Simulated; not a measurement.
The numbers below are computed, except where a source is named.
Species: Th22+. Configuration: [Xe] 4f14.

Code: a radial shooting solver on a logarithmic mesh with Libxc functionals. Model: scalar-relativistic Kohn-Sham, exchange-only LDA, spin-polarised, spherical densities, point nucleus.

Energy parts (hartree):
| part | energy |
|---|---|
| total | -26249.5775 |
| kinetic | 30661.4919 |
| electron-nucleus | -65010.2174 |
| Hartree | 8511.7326 |
| exchange | -412.5846 |

Orbitals (lengths in bohr, moments of r in powers of bohr; r(90%) holds 90 % of the orbital's charge):
| orbital | occ. | eigenvalue (hartree) | r(90%) |
|---|---|---|---|
| 1s | 2 | -4060.430 | 0.0260 |
| 2s | 2 | -768.1637 | 0.0924 |
| 2p | 6 | -645.8248 | 0.0897 |
| 3s | 2 | -206.0859 | 0.224 |
| 3p | 6 | -171.9370 | 0.234 |
| 3d | 10 | -141.4117 | 0.220 |
| 4s | 2 | -65.00541 | 0.473 |
| 4p | 6 | -53.78631 | 0.512 |
| 4d | 10 | -42.20273 | 0.543 |
| 4f | 14 | -29.80962 | 0.560 |
| 5s | 2 | -27.00042 | 0.927 |
| 5p | 6 | -23.20577 | 1.02 |
| 5d | 0 | -18.98654 | 1.13 |
| 6s | 0 | -14.79637 | 1.58 |

The highest occupied level is 5p at -631.46 eV. The density falls to 0.001 e/bohr^3 at r = 1.63 bohr. For comparison, the ionisation energy in NIST's Atomic Spectra Database is 650 eV (theoretical). In exact Kohn-Sham theory the highest level is minus the ionisation energy, but local and semilocal functionals leave it too shallow, through self-interaction and a potential that decays too fast; potentials with the right tail come closer. Summed over all electrons, <r^2> = 9.781 bohr^2, which gives a Langevin (diamagnetic) susceptibility term of -7.75 x 10^-6 cm^3/mol.

Beside tabulated values, note that scalar-relativistic runs lack spin-orbit coupling.

The run behind this took 0.3 s of wall time on one thread (processor not recorded).
